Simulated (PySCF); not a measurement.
C2H6ClSi, charge +1, singlet, geometry from GFN2-xTB (a state made from the parent by changing its charge).

PySCF was given this input:
```python
from pyscf import gto, scf, mp

mol = gto.M(
    atom='''
C    -1.44691649   -1.38485072    0.44240738
Si    0.04137962   -0.28869987    0.10930196
C     1.77817706   -0.92630856    0.43259904
Cl   -0.21902998    1.52814197   -0.57855555
H    -1.38433811   -1.87347015    1.41570989
H    -1.52919804   -2.18252101   -0.29754036
H    -2.38007361   -0.81884293    0.41370956
H     2.53630916   -0.27119096   -0.00102202
H     1.98501940   -0.99768171    1.50156720
H     1.92891287   -1.92595283    0.02275415
''',
    basis='6-31g**',
    charge=1,
    verbose=4,
)

mf = scf.RHF(mol)
mf.kernel()

pt = mp.MP2(mf, frozen=12)
pt.kernel()
print('E(MP2) = %.10f' % pt.e_tot)
```

Give the total energy at the level MP2/6-31G** (PySCF).

-827.9163 Eh

Give the nuclear repulsion energy at the level MP2/6-31G**.

207.6074 Eh

Predict the SCF-reference Mulliken (on the basis functions themselves) charges in atom order from MP2/6-31G**.

C1 -0.69, Si2 1.11, C3 -0.69, Cl4 -0.08, H5 0.22, H6 0.23, H7 0.22, H8 0.22, H9 0.23, H10 0.22

Give the SCF-reference HOMO-LUMO gap at the level MP2/6-31G**.

13.16 eV

Predict the number of basis functions from MP2/6-31G**.

94

Predict the MP2 correlation energy from MP2/6-31G**.

-0.4897 Eh
